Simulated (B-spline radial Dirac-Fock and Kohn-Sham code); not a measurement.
**Np⁵⁸⁺: scattering cross sections and density moments**

System: the Np⁵⁸⁺ ion in the configuration [Ar] 3d10 4s2 4p5.

Input of the calculation (task.json; shells as n, l, electrons):

```json
{"items": [{
  "Z": 93,
  "q": 58,
  "cfg": [[1, 0, 2], [2, 0, 2], [2, 1, 6], [3, 0, 2], [3, 1, 6], [3, 2, 10], [4, 0, 2], [4, 1, 5]],
  "A": 237,
  "rrms": 5.7436,
  "do": ["scatter"],
  "s": [0.0, 0.08, 0.09, 0.11, 0.13, 0.16, 0.19, 0.23, 0.27, 0.33, 0.39, 0.47, 0.56, 0.67, 0.8, 0.96, 1.15, 1.37, 1.64, 1.96, 2.35, 2.81, 3.36],
  "pz": [0, 0.1, 0.2, 0.3, 0.4, 0.5, 0.6, 0.8, 1.0, 1.2, 1.4, 1.6, 1.8, 2.0, 2.5, 3.0, 4.0, 5.0, 7.0, 10.0, 15.0, 20.0, 30.0, 40.0, 60.0, 100.0],
  "hv_scatter": [10000, 20000, 30000, 50000, 100000, 200000, 500000, 1000000]
}]}
```

Command: `python xray_run.py task.json out`

Level of theory: Dirac-Fock orbitals of the configuration average with a finite nucleus; a radial atomic solver.

```
Sum of ⟨r⟩                          : 4.992 bohr
Sum of ⟨r²⟩                         : 1.114 bohr²
Sum of ⟨1/r⟩                        : 678.50 per bohr
Langevin diamagnetic susceptibility : -0.882 × 10⁻⁶ cm³/mol
Lamb shielding (α²/3)Σ⟨1/r⟩         : 12040 ppm
```

Coherent scattering is the Thomson cross section weighted by f₀², without anomalous dispersion; incoherent scattering is Klein-Nishina weighted by S. The Lamb formula is the non-relativistic shielding expression. Electron correlation is left out. A dash stands where the photon energy is too low for the approximation behind that column; near and below the binding energies the other columns are rough too.

| hν (keV) | coherent (b) | incoherent (b) | incoherent per electron (b) |
| --- | --- | --- | --- |
| 10 | 707.3 | – | – |
| 20 | 511.6 | 3.893 | 0.111 |
| 30 | 361.7 | 5.916 | 0.169 |
| 50 | 199.7 | 8.520 | 0.243 |
| 100 | 73.21 | 11.21 | 0.320 |
| 200 | 23.33 | 11.60 | 0.332 |
| 500 | 4.535 | 9.437 | 0.270 |
| 1000 | 1.218 | 7.179 | 0.205 |

Incoherent scattering overtakes coherent scattering between 200 and 500 keV.
